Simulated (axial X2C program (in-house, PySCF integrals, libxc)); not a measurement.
RgCl: from the spin-free to the two-component result

Computed with an in-house relativistic program for diatomic molecules. Spin-free means the one-electron spin-free X2C Hamiltonian; two-component (2c) means X2C with spin–orbit coupling and atomic mean-field two-electron Coulomb and Gaunt terms, so the difference of the two also holds small scalar two-electron terms. Basis: Rg dyall-cv3z [14s16p12d8f4g], Cl dyall-av3z [9s8p3d2f] (cores contracted in-house); Gaussian nuclei, density fitting, unrestricted open shells. Masses: Rg 282 u (mass number), Cl 34.969 u.

Spin-free state: M_S = 0, Λ = 0 (closed shell); fragments Rg + Cl.

```tsv
level	Re (Å)	ωe (cm⁻¹)	De (eV)	μ (D)
PBE0	2.187	452.9	2.208	-1.32
HF	2.198	465.1	0.588	-2.30
CCSD	2.200	444.0	2.041	n/a
CCSD(T)	2.205	434.0	n/a	n/a
TPSSh	2.201	437.2	2.252	-1.21
```

Correlated methods: 18 electrons correlated (number of frozen shells: Rg 6 s, 5 p, 3 d, 2 f; Cl 2 s, 1 p), 312 virtual spin orbitals or spinors in MP2, 108 natural virtuals in coupled cluster.

Dipoles are positive if Cl is the positive end.

Two-component determinant lowest at the distance of the search:

Ω = 0 (closed shell); fragments Rg + Cl.

| level | Re (Å) | ωe (cm⁻¹) | De (eV) | μ (D) |
| --- | --- | --- | --- | --- |
| PBE0 | 2.203 | 415.7 | 1.965 | -0.94 |
| HF | 2.215 | 426.7 | 0.345 | -1.78 |
| CCSD | 2.213 | 413.8 | 1.646 | n/a |
| CCSD(T) | 2.218 | 403.2 | n/a | n/a |
| TPSSh | 2.220 | 398.2 | 2.035 | -0.88 |

Problem. From the two tables, how do the constants change at the CCSD(T) level (2c against spin-free)?

Solution. At the CCSD(T) level Re goes up by 0.013 Å and ωe goes down by 30.8 cm⁻¹.

The state is one determinant whose occupation by symmetry is held fixed; it was picked as the lowest of a PBE0 search that is not exhaustive. The closed shell is kept restricted, so the energy runs too high when the bond is stretched far. De is counted from the lowest determinant-based energies of the atoms at the same level, without counterpoise correction. De is not given where an atomic determinant may have missed its ground term or J level, or where the truncated virtual space spoils (T). Coupled cluster ran in a truncated set of natural virtual spinors; the MP2 energy of the rest was added. (T) has no such correction and the atoms are truncated less, which lowers De at CCSD(T) by a hundredth of an eV or more. In 2c an atomic determinant is not the ground J level, so De misses part of the atomic spin–orbit lowering. This holds for PBE0, TPSSh. Without a current term, density functionals place determinants with orbital angular momentum somewhat too high.

Cost: 8 timed runs behind this (inputs of 2 atoms) took 6 s to 4.1 min of wall time each (median 15 s), on one thread of Intel Xeon at 2.3 GHz. The hosts were shared, so the times are rough.
